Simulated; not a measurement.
A nudged elastic band was laid between two geometries of BClH2O + H3P (9 atoms, charge 0, multiplicity 1).

All numbers below come from RKS revPBE-D4/6-31G* in the program.

* movable images: 5
* climbing image: yes
* spring: 5.0 eV/Å²
* optimiser: quadratic models (default)
* start path: through a guess of the saddle point
* force threshold: 0.05 eV/Å
* iteration limit: 60
* end points: relaxed

First end point:

```xyz
9
Properties=species:S:1:pos:R:3
B 0.056 -0.451 0.068
O -0.162 -0.803 1.367
H -1.094 -0.632 1.610
Cl 1.688 -0.695 -0.583
H -0.798 0.000 -0.652
P 0.819 3.132 1.218
H 1.952 2.283 0.978
H 0.191 2.747 -0.017
H 0.136 2.109 1.959
```

Last end point:

```xyz
9
Properties=species:S:1:pos:R:3
B 0.413 0.422 0.179
O -0.421 -0.296 1.541
H -1.271 0.191 1.640
Cl 1.912 -0.621 0.067
H -0.412 0.245 -0.684
P 0.783 2.260 0.840
H 1.867 2.563 -0.040
H -0.197 2.971 0.069
H 0.112 -0.047 2.335
```

(1) Which bonds break or form, and what moves?

(2) Give the energies along the band, and the barrier.

(3) What is the geometry of the highest image?

The band took 18 iterations and of the order of 4 core-minutes.

## Answers

(1) Bonds broken: P6–H9. Bonds formed: B1–P6, O2–H9. BClH2O + H3P becomes BClH5OP.

(2) The run converged. The highest image is number 3 of 0 to 6, 1.87 eV above the first end and 0.96 eV above the last; the last end lies 0.91 eV above the first. Neighbouring images differ by up to 1.4 eV, so the band resolves the path poorly. A vibrational analysis at the climbing image gives one clearly imaginary mode, 1139i cm⁻¹: a first-order saddle point. The orbitals stay closed-shell, which can raise the energy where a bond breaks towards radicals; this wasn't checked here.

```
image  path coordinate (Å)  energy (eV)  P6–H9 (Å)  B1–P6 (Å)  O2–H9 (Å)
    0                 0.00         0.00       1.44       3.84       2.99
    1                 0.67         0.04       1.44       3.47       2.54
    2                 1.34         0.51       1.46       2.90       1.92
    3                 2.01         1.87       1.69       2.32       1.29
    4                 2.90         0.94       2.39       1.99       0.99
    5                 3.78         0.92       2.58       1.99       0.99
    6                 4.66         0.91       2.83       1.99       0.99
```

(3) 
```xyz
9
Properties=species:S:1:pos:R:3
B 0.255 0.251 0.264
O -0.155 -0.309 1.658
H -1.112 -0.527 1.626
Cl 1.772 -0.487 -0.357
H -0.667 0.368 -0.501
P 0.581 2.414 1.048
H 1.970 2.260 0.788
H 0.150 2.748 -0.267
H -0.008 0.971 1.688
```

Run time: 4 min on 1 thread of Arm Neoverse V1, on a shared host, peak memory 0.12 GiB.
